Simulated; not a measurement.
Results of a calculation; reference values are marked as such.
All-electron atom: the erbium ion Er3+ in [Xe] 4f11. Level of theory: scalar-relativistic Kohn-Sham, PBE, spin-unpolarised, spherical densities, finite nucleus; Fermi nuclear charge, rms radius 5.2516 fm (a radial shooting solver on a logarithmic mesh with Libxc functionals).

Local quantities along the radius. ELF = 1/(1 + alpha^2) is the electron localisation function; alpha = (tau - tau_W)/tau_unif compares the Pauli kinetic energy density with that of the uniform gas. tau is taken from the large components.

r (bohr)	ELF	alpha
0.00135	0.999	0.02483
0.001572	0.999	0.02572
0.001815	0.999	0.02684
0.002113	0.999	0.02838
0.00246	0.999	0.03038
0.002841	0.999	0.03282
0.003308	0.999	0.03615
0.003851	0.998	0.04053
0.004483	0.998	0.04634
0.005177	0.997	0.05371
0.006027	0.996	0.06432
0.007016	0.994	0.07922
0.008103	0.990	0.09935
0.009433	0.983	0.1305
0.01098	0.969	0.1778
0.01278	0.941	0.2514
0.01476	0.885	0.3598
0.01719	0.777	0.5360
0.02001	0.614	0.7930
0.02311	0.456	1.093
0.0269	0.350	1.363
0.03132	0.332	1.418
0.03646	0.401	1.223
0.04211	0.525	0.9508
0.04902	0.657	0.7222
0.05707	0.733	0.6038
0.06591	0.737	0.5972
0.07673	0.660	0.7182
0.08932	0.502	0.9961
0.104	0.364	1.323
0.1201	0.353	1.355
0.1398	0.479	1.043
0.1628	0.648	0.7377
0.188	0.731	0.6066
0.2188	0.702	0.6523
0.2547	0.507	0.9866
0.2966	0.273	1.631
0.3425	0.265	1.665
0.3987	0.483	1.034
0.4642	0.677	0.6906
0.5361	0.715	0.6315
0.6241	0.642	0.7470
0.7265	0.484	1.032
0.8458	0.350	1.363
0.9768	0.342	1.389
1.137	0.451	1.103
1.324	0.576	0.8576
1.529	0.618	0.7860
1.78	0.562	0.8833
2.072	0.403	1.217
2.412	0.196	2.023
2.786	0.062	3.897
3.243	0.011	9.520
3.775	0.001	29.38
4.36	0.000	107.8
5.076	0.000	541.2

On this mesh the ELF has minima near r = 0.031, 0.12, 0.34, 0.98 bohr, which separate the shells, and maxima near 0.066 (0.74), 0.19 (0.73), 0.54 (0.71), 1.5 (0.62).

Self-consistent cycle (total energy in hartree, residual of the potential): 1: -13062.56743, 2e+01; 2: -13079.68596, 7e+00; 3: -13083.04807, 1e+00; 4: -13082.72656, 2e+00; 5: -13083.39115, 8e-02; 6: -13083.39650, 6e-02; 7: -13083.39702, 3e-02; 8: -13083.39718, 9e-03; 9: -13083.39720, 3e-04; 10: -13083.39720, 3e-05; 11: -13083.39720, 9e-05; 12: -13083.39720, 5e-06; 13: -13083.39720, 5e-08; 14: -13083.39720, 3e-09.

Run time: the calculation behind this took 0.2 s on one thread (processor not recorded).
